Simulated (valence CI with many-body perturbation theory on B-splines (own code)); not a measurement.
## Fm LIX: fill in the table

Calculated by configuration interaction combined with many-body perturbation theory (CI+MBPT): six valence electrons over a frozen Dirac-Fock core [Kr], radial functions for each j: 7 s, 7 p, 8 d, 6 f, 4 g, 1 h, with the one-electron correlation potential Σ1, the two-electron term Σ2, the three-electron term Σ3, Breit, model QED; selected CI, second order for the rest, scaled by the run's own slope (own B-spline code, finite nucleus).

The last digits are not significant, and no measured levels were compared; by estimate large intervals hold to a few tenths of a per cent, small ones and those within an open d or f shell to about a per cent. Among the levels kept, up to 690 cm⁻¹ of a level comes from second order outside the variational space, and about a tenth of that is noise between levels of different J, which matters for small intervals. The list stops below the first excitations out of the core. Only levels of the ground parity were solved; by the run's estimate the other parity begins above the list, which can be wrong where configurations are misplaced.

| Level | E (eV) |
| --- | --- |
| (4d3/2^4 4d5/2^2) J=4 | 0.00 |
| (4d3/2^4 4d5/2^2) J=2 | 4.60 |
| (4d3/2^4 4d5/2^2) J=0 | 16.42 |
| (4d3/2^3 4d5/2^3) J=3 [a] | 82.72 |
| (4d3/2^3 4d5/2^3) J=4 [a] | 83.09 |
| (4d3/2^3 4d5/2^3) J=1 [a] | ? |
| (4d3/2^3 4d5/2^3) J=5 | ? |
| (4d3/2^3 4d5/2^3) J=6 | 88.48 |
| (4d3/2^3 4d5/2^3) J=2 [a] | ? |
| (4d3/2^3 4d5/2^3) J=3 [b] | ? |
| (4d3/2^3 4d5/2^3) J=0 | 97.53 |
| (4d3/2^3 4d5/2^3) J=1 [b] | 101.22 |
| (4d3/2^3 4d5/2^3) J=4 [b] | ? |
| (4d3/2^3 4d5/2^3) J=3 [c] | 102.20 |
| (4d3/2^3 4d5/2^3) J=2 [b] | 102.26 |
| (4d3/2^2 4d5/2^4) J=2 [a] | 168.68 |
| (4d3/2^2 4d5/2^4) J=0 [a] | 170.15 |
| (4d3/2^2 4d5/2^4) J=4 [a] | 172.33 |
| (4d3/2^2 4d5/2^4) J=3 [a] | 173.59 |
| (4d3/2^2 4d5/2^4) J=5 | ? |

Levels are named by their leading jj configuration (3d3/2^4 stands for four electrons in 3d with j = 3/2), which in mixed levels can hold well under half, so a name can repeat and another be missing. Letters in brackets count levels of one name in rising energy.

Q: The levels stand in rising order. What does the calculation give for the missing energies?

A: (4d3/2^3 4d5/2^3) J=1 [a] 85.65; (4d3/2^3 4d5/2^3) J=5 88.10; (4d3/2^3 4d5/2^3) J=2 [a] 92.07; (4d3/2^3 4d5/2^3) J=3 [b] 93.15; (4d3/2^3 4d5/2^3) J=4 [b] 101.66; (4d3/2^2 4d5/2^4) J=5 175.17.

The run behind this needed 18 min of wall time on one thread of Intel Xeon at 2.3 GHz. The host was shared with other jobs.
